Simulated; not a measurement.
Total energies of Hf(C5H4Me)2(CCH)2 (C16H16Hf) from the program at PBE0-D4/def2-TZVP, gas phase (1 Eh = 27.2114 eV = 2625.5 kJ/mol). The reference geometry is relaxed at PBE-D4/def2-SVP.

```json
{"state": "charge 0 singlet", "geometry": "reference", "energy (Eh)": "-666.80568"}
{"state": "charge 1 doublet", "geometry": "reference", "energy (Eh)": "-666.51396"}
{"state": "charge 1 doublet", "geometry": "relaxed at PBE-D4/def2-SVP", "energy (Eh)": "-666.51742"}
{"state": "free Hf atom (triplet)", "geometry": "–", "energy (Eh)": "-47.84253"}
{"state": "free C atom (triplet)", "geometry": "–", "energy (Eh)": "-37.80537"}
{"state": "free H atom (doublet)", "geometry": "–", "energy (Eh)": "-0.50104"}
```

In the def2 sets Hf takes a core potential; there is no spin–orbit coupling. Single mean-field runs in def2-TZVP are fitted with def2-universal-jkfit.

**Question.** Work out the vertical ionisation energy to the doublet.

**Answer.** E(charge 1 doublet) − E(charge 0 singlet) = -666.51396 − (-666.80568) = 0.29172 Eh = 7.94 eV. For comparison, −ε of the highest occupied level is 6.55 eV at this level, 1.39 eV less.

**Question.** How much does the charge 1 doublet relax, and what is the adiabatic ionisation energy?

**Answer.** Relaxation: -666.51396 − (-666.51742) = 0.00346 Eh = 0.09 eV. Adiabatic ionisation energy: 0.28826 Eh = 7.84 eV, without zero-point energy. 

**Question.** What is the binding energy per atom against free atoms?

**Answer.** Atoms: 1 × (-47.84253) + 16 × (-37.80537) + 16 × (-0.50104) = -660.74509 Eh. Binding: -660.74509 − (-666.80568) = 6.06059 Eh = 164.92 eV, or 5.00 eV for each of 33 atoms (no zero-point energy, no counterpoise term).

Run times: 3 timed runs behind this (PBE0-D4/def2-TZVP single point; inputs of 33 atoms) needed 13 to 23 s of wall time each, on one NVIDIA H100 GPU, with 2 threads of AMD EPYC 7R13. Launch command: `dft run in.yaml --threads 2 --pin off --events-out ev --progress --plain --max-ram 32768MiB --backend cuda --devices 0, --max-vram 18GiB`. The hosts and some GPUs were shared, so the times are rough. The program was a development build.
